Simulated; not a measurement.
Reactions of `C=COCCCC`.

Computed with an electronic-structure code on PBE0-D4/def2-TZVP structures; ΔE is electronic, products minus reactants. CCSD(T)/CBS is the MP2 limit (def2-TZVPP, def2-QZVPP) plus CCSD(T) − MP2 in def2-TZVPP, frozen cores. This one scheme is used for every species. DFT in def2-TZVPP. For Se outer-core shells are correlated without core-valence functions, which leaves a few kJ/mol of doubt a bond. Scalar relativity is left out up to krypton. Each species was taken in one conformer, which may not be the lowest.

```
                                                  reaction  HF/CBS(def2) (eV)  PBE0-D4 (eV)  ωB97M-V (eV)
             `C=COCCCC` + `BN(B)C` → `BN(B)CC=C` + `CCCCO`              -0.15         -0.13         -0.13
               `C=COCCCC` + `C#CCO` → `C#CCOCC` + `C=COCC`               0.15          0.26          0.25
         `C=COCCCC` + `COC(=O)O` → `CCCOC(=O)OC` + `C=COC`               0.31          0.45          0.44
     `C=COCCCC` + `SCc1ccccc1` → `CCSCc1ccccc1` + `C=COCC`               0.08         -0.05         -0.03
                     `C=COCCCC` + `BN` → `BNC=C` + `CCCCO`              -0.10         -0.03          0.01
                 `C=COCCCC` + `SBCl` → `CSBCl` + `C=COCCC`               0.05          0.04          0.07
`C=COCCCC` + `Cl[SiH2][SeH]` → `C[Se][SiH2]Cl` + `C=COCCC`              -0.02         -0.04         -0.02
             `C=COCCCC` + `CCCCCO` → `CCCCCCCCO` + `C=COC`               0.14          0.14          0.14
```

**Question.** Give the CCSD(T)/CBS values in the same order. (Estimate.)

**Answer.** The calculation gave: -0.19, 0.28, 0.45, -0.03, -0.04, 0.06, -0.03, 0.13 eV.

Largest T1 diagnostic: 0.014, for `COC(=O)O`.

Wall-clock times of runs on species here (5 to 27 atoms): PBE0-D4/def2-TZVPP single point (21 runs), 0.65 to 14 s each on 2 to 5 threads, plus one NVIDIA H100 GPU for 7 of the runs; PBE0-D4/def2-TZVP vibrational analysis (15 runs), 9 s to 3.9 min each on 2 to 4 threads, plus one NVIDIA H100 GPU for one of the runs. They ran on various AMD EPYC and Arm Neoverse processors (where recorded). Some hosts and some GPUs were shared, so the times are rough. The program was a development build.
